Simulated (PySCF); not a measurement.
Members of one series of related molecules.

All values: B3LYP/def2-SVPD (PySCF) at GFN2-xTB geometries, gas phase, one conformer each. Core orbitals are frozen in the response; Δα² is half the sum of the squared differences of the principal polarisabilities.

Question: Rank by mean static polarisability, highest first.
A. `CC(=O)c1cpco1`
B. `C(F)(c1ocpc1)(F)F`
C. `Fc1c(ocp1)C(OC)=O`
D. `[SiH3]c1cpco1`

Answer: C (14.22 Å³), A (13.36 Å³), D (13.12 Å³), B (10.98 Å³).

Question: Rank by polarisability anisotropy Δα, highest first.
A. `[SiH3]c1cpco1`
B. `Cc1cpco1`
C. `C#Cc1ocpc1`
D. `[CH3:1][C:2](=[O:3])[c:4]1[cH:5][p:6][cH:7][o:8]1` with C1–C2–C4–C5 180°
E. `Clc1cpco1`
F. `[CH3:1][O:2][C:3](=[O:4])[c:5]1[o:6][cH:7][p:8][c:9]1[F:10]` with C1–O2–C3–O4 0°, O2–C3–C5–O6 180°

Answer: C (11.00 Å³), F (9.33 Å³), D (8.51 Å³), A (6.97 Å³), E (6.59 Å³), B (5.35 Å³).

All values together:

```tsv
SMILES	change	formula	μ (D)	HOMO (eV)	LUMO (eV)	α (Å³)	Δα (Å³)	electrons	α per electron (Å³)
COC(=O)c1cpco1	parent	C5H5O3P	1.90	-7.07	-1.92	14.13	9.45	74	0.191
Clc1cpco1	COOCH3 replaced by Cl	C3H2ClOP	0.30	-6.80	-1.42	11.05	6.59	60	0.184
[SiH3]c1cpco1	COOCH3 replaced by SiH3	C3H5OPSi	0.91	-6.73	-1.23	13.12	6.97	60	0.219
COC(=O)c1ocpc1F	H replaced by F	C5H4FO3P	0.75	-7.34	-2.02	14.22	9.33	82	0.173
Cc1cpco1	COOCH3 replaced by CH3	C4H5OP	1.76	-6.43	-0.98	10.76	5.35	52	0.207
CC(=O)c1cpco1	COOCH3 replaced by COCH3	C5H5O2P	2.83	-7.13	-2.21	13.36	8.51	66	0.202
C#Cc1cpco1	COOCH3 replaced by ethynyl	C5H3OP	0.72	-6.59	-1.56	12.96	11.00	56	0.231
FC(F)(F)c1cpco1	COOCH3 replaced by CF3	C4H2F3OP	1.82	-7.36	-1.77	10.98	5.18	76	0.144
```

Conformers: `[CH3:1][O:2][C:3](=[O:4])[c:5]1[cH:6][p:7][cH:8][o:9]1` with C1–O2–C3–O4 0°, O2–C3–C5–C6 180°; `[CH3:1][O:2][C:3](=[O:4])[c:5]1[o:6][cH:7][p:8][c:9]1[F:10]` with C1–O2–C3–O4 0°, O2–C3–C5–O6 180°; `[CH3:1][C:2](=[O:3])[c:4]1[cH:5][p:6][cH:7][o:8]1` with C1–C2–C4–C5 180°.

Q: Give the shifts from the parent, `COC(=O)c1cpco1`.

A: 
```csv
SMILES,change in μ (D),change in HOMO (eV),change in LUMO (eV),change in mean α (Å³)
Clc1cpco1,-1.60,+0.27,+0.50,-3.08
[SiH3]c1cpco1,-0.99,+0.34,+0.69,-1.01
COC(=O)c1ocpc1F,-1.15,-0.27,-0.10,+0.09
Cc1cpco1,-0.14,+0.64,+0.94,-3.37
CC(=O)c1cpco1,+0.93,-0.06,-0.29,-0.77
C#Cc1cpco1,-1.18,+0.48,+0.36,-1.17
FC(F)(F)c1cpco1,-0.08,-0.29,+0.15,-3.15
```

Q: How closely does the mean polarisability follow the number of electrons in this set?

A: The correlation coefficient is 0.47; α per electron runs from 0.144 to 0.231 Å³.

Cost: 8 timed runs behind this (TDDFT B3LYP/def2-SVPD; inputs of 8 to 14 atoms) took 18 s to 1.7 min of wall time each (median 55 s), on one thread of various Arm Neoverse and Intel Xeon processors (where recorded). Some hosts were shared with other jobs, which can slow a run.
